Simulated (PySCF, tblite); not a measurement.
Isomers of C5H9OS (doublet state). All values are computed: GFN2-xTB (tblite) harmonic vibrations without scaling, gas phase. The method is semi-empirical: single wavenumbers can be off by several per cent or more. Modes of hydrogen on sulfur can be 10 to 20 % off. One conformer each. Open shells enter through the occupations alone, without spin polarisation, and single modes of such species can be off by tens of per cent.

Electronic energies: B3LYP/pcH-1 single points on the GFN2-xTB geometries (PySCF, gas phase).

```tsv
SMILES	electronic energy, lowest = 0 (kcal/mol)
CO/[C]=C\CCS	55.2
[CH2]C(=O)CCCS	13.9
[CH2]CSCCC=O	28.6
CO/C=[C]\CCS	55.2
CO/C=C\[CH]CS	24.9
CS[C](C)C(C)=O	0.0
```

Task: How do GFN2-xTB zero-point energies change the relative energies?

Result: 
```tsv
SMILES	ZPE (kcal/mol)	of it from modes above 1550 cm⁻¹	electronic (kcal/mol)	with ZPE, lowest = 0 (kcal/mol)	lowest mode (cm⁻¹)	rings
CS[C](C)C(C)=O	79.3	41.2	0.0	0.0	51	0
[CH2]C(=O)CCCS	77.7	40.2	13.9	12.2	41	0
CO/C=C\[CH]CS	77.5	38.0	24.9	23.0	51	0
[CH2]CSCCC=O	78.0	41.0	28.6	27.3	33	0
CO/[C]=C\CCS	77.9	40.1	55.2	53.7	65	0
CO/C=[C]\CCS	77.6	40.0	55.2	53.5	26	0
```

The zero-point energies span 1.8 kcal/mol, from `CO/C=C\[CH]CS` to `CS[C](C)C(C)=O`. The lowest isomer stays, but the order above it changes.

Task: And how do the electronic energies of GFN2-xTB itself compare?

Result: `CS[C](C)C(C)=O` 0.0; `[CH2]C(=O)CCCS` 19.7; `CO/C=C\[CH]CS` 17.9; `[CH2]CSCCC=O` 35.5; `CO/[C]=C\CCS` 43.2; `CO/C=[C]\CCS` 46.2 kcal/mol, lowest = 0. Against the energies above, taken from the same isomer `CS[C](C)C(C)=O`, the largest difference is 12.0 kcal/mol.

Task: What do entropy and thermal enthalpy add at 298.15 K and 1 bar (rigid rotor, harmonic oscillator, one conformer each)?

Result: 
```
        SMILES  point group  symmetry number  S (cal/(mol K))  H − H(0) (kcal/mol)  ZPE + H − H(0) − TS (kcal/mol)
CS[C](C)C(C)=O           Cs                1             96.6                 6.57                            57.1
[CH2]C(=O)CCCS           C1                1             95.5                 6.24                            55.4
 CO/C=C\[CH]CS           C1                1             98.7                 6.59                            54.6
  [CH2]CSCCC=O           C1                1             98.2                 6.53                            55.3
  CO/[C]=C\CCS           C1                1             95.6                 6.39                            55.7
  CO/C=[C]\CCS           C1                1             99.1                 6.51                            54.6
```

S holds R ln(2S + 1) for the spin.

Wall-clock times with 16 atoms in the input: PySCF (6 runs), 69 s to 1.7 min each. They ran on one thread of Arm Neoverse V1 or Arm Neoverse V2. The hosts were shared, so the times are rough.
